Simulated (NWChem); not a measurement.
```json
[
 {"": "A", "SMILES": "[OH2]->[Au][Cl]", "formula": "AuH2OCl", "geometry optimised at": "PBE0/def2-SVP"},
 {"": "B", "SMILES": "COB(F)[SeH]", "formula": "CH4BFOSe", "geometry optimised at": "PBE0/def2-SVP"},
 {"": "C", "SMILES": "[CH3][In]([CH3])[F]", "formula": "C2H6FIn", "geometry optimised at": "PBE-D3(BJ)/def2-SVP"},
 {"": "D", "SMILES": "CBF", "formula": "CH4BF", "geometry optimised at": "PBE0/def2-SVP"}
]
```

### Question
Rank by dipole moment, lowest first, as NWChem gives it at LC-BLYP (range parameter 0.33 per bohr)/def2-SVP; def2 core potentials past Kr. Flexible species stand in one conformer each, which need not be the lowest.

### Answer
D (1.19 D), B (1.67 D), C (3.49 D), A (7.70 D)
